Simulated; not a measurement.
Problem. Coherent X-ray form factor from a spherical all-electron density. Calculated with a radial shooting solver on a logarithmic mesh with Libxc functionals: Dirac Kohn-Sham, PBE, spin-unpolarised, spherical densities, finite nucleus; Fermi nuclear charge, rms radius of each element as measured or else 0.836 A^(1/3) + 0.57 fm.

sin(theta)/lambda (1/angstrom),f0 (electrons)
0.05,82.280
0.1,80.245
0.15,77.215
0.2,73.595
0.25,69.754
0.3,65.956
0.4,58.985
0.5,52.997
0.6,47.868
0.8,39.651
1,33.415
1.25,27.314
1.5,22.570
2,16.641

The species is in the configuration that NIST lists as its ground one. Which atom or ion scatters so?

Solution. The radium ion Ra5+, [Hg] 6p(1/2: 2, 3/2: 1). Extrapolating in s^2 from the first two rows gives f0(0) = 83.0, near the electron count 83; among species with that count, the fall with angle is slower the higher Z, and the table is that of Z = 88; from so few rows the species is fixed only to a neighbour or two.

Time and hardware: the run behind this took 0.13 s of wall time on one thread (processor not recorded).
